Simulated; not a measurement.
Reactions of C3H8N2, SMILES `CNC(C)=N`.

Program: an electronic-structure code. Geometries: PBE0-D4/def2-TZVP. ΔE: electronic, gas phase. CCSD(T)/CBS is the MP2 limit (def2-TZVPP, def2-QZVPP) plus CCSD(T) − MP2 in def2-TZVPP, frozen cores. This one scheme is used for every species. Functionals use def2-TZVPP. def2 core potentials past Kr. For In, Se outer-core shells are correlated without core-valence functions, which leaves a few kJ/mol of doubt a bond. Scalar relativity is left out up to krypton. Each species was taken in one conformer, which may not be the lowest.

| reaction | ωB97M-V (kcal/mol) |
| --- | --- |
| `CNC(C)=N` + `C=N` → `C=NC(C)=N` + CH₃NH₂ | 6.9 |
| `CNC(C)=N` + `P[SeH]` → `C[Se]P` + `CC(=N)N` | -3.7 |
| `CNC(C)=N` + `CC(Cl)Cl` → `CC(C)(Cl)Cl` + `CNC=N` | 2.8 |
| `CNC(C)=N` + `[SH][Al]([Cl])[Cl]` → `C[S][Al]([Cl])[Cl]` + `CNC=N` | 11.0 |
| `CNC(C)=N` + H₂O → `CC(=N)O` + CH₃NH₂ | 3.2 |
| `CNC(C)=N` + `[OH][In]([OH])[SH]` → `C[O][In]([OH])[SH]` + `CC(=N)N` | 10.6 |

Q: Give the CCSD(T)/CBS values in the same order. (Best estimate.)

A: Computed: 6.3, -4.3, 2.3, 10.7, 4.8, 10.8 kcal/mol.

Largest T1 diagnostic: 0.016, for `[OH][In]([OH])[SH]`.

Wall times of runs on species here (3 to 13 atoms): PBE0-D4/def2-TZVPP single point (16 runs), 0.2 to 17 s each; PBE0-D4/def2-TZVP vibrational analysis (13 runs), 0.8 s to 4.3 min each. They ran on 2 to 4 threads of various AMD EPYC, Arm Neoverse and Intel Xeon processors (where recorded). Some hosts were shared with other jobs. The program was a development build.
